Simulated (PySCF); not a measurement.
**SMILES [cH]12->[Li+]345<-[cH]1[cH]->3[cH-]->4[cH]->52, C5H5Li**

Geometry:
| atom | x (Å) | y (Å) | z (Å) |
| --- | --- | --- | --- |
| Li1 | -0.027 | 0.021 | -1.730 |
| C2 | -0.904 | 0.780 | 0.119 |
| C3 | 0.465 | 1.102 | 0.100 |
| C4 | 1.193 | -0.101 | 0.074 |
| C5 | 0.274 | -1.166 | 0.076 |
| C6 | -1.022 | -0.621 | 0.104 |
| H7 | -1.711 | 1.477 | 0.297 |
| H8 | 0.882 | 2.085 | 0.262 |
| H9 | 2.261 | -0.192 | 0.213 |
| H10 | 0.521 | -2.208 | 0.216 |
| H11 | -1.933 | -1.177 | 0.270 |

Level of theory: GIAO X3LYP/def2-SVP magnetisability, rotational g tensor and spin-rotation constants, non-relativistic, gas phase in PySCF. Geometry: GFN2-xTB.

(1) Give the nuclear spin-rotation constants along the inertial axes (H = +C I·J) beside the isotropic shieldings.

Results:

(1) Rotational constants 6.5337, 6.5333, 4.5236 GHz. A star marks the isotopologue with that one atom substituted, in its own axes.
```
atom  isotope  Caa (kHz)  Cbb (kHz)  Ccc (kHz)  mean (kHz)  σ (ppm)
 Li1      7Li      0.138      0.138     -0.064       0.070     97.5
  H7       1H     -0.037     -0.037     -0.430      -0.168     25.7
  H8       1H     -0.038     -0.038     -0.430      -0.168     25.7
  H9       1H     -0.038     -0.038     -0.429      -0.168     25.7
 H10       1H     -0.037     -0.037     -0.430      -0.168     25.7
 H11       1H     -0.037     -0.037     -0.430      -0.168     25.7
  C2     13C*      2.483      1.875      0.586       1.648     86.8
```
Where two moments of inertia are equal or nearly so, the constants along those axes are given as their average.
For the geometry as given, no vibrational averaging.

Run time: the PySCF run behind this (11 atoms in its input) took 7.1 s of wall time on one thread of Arm Neoverse V1, with a peak memory of 0.47 GiB. The host was shared with other jobs.
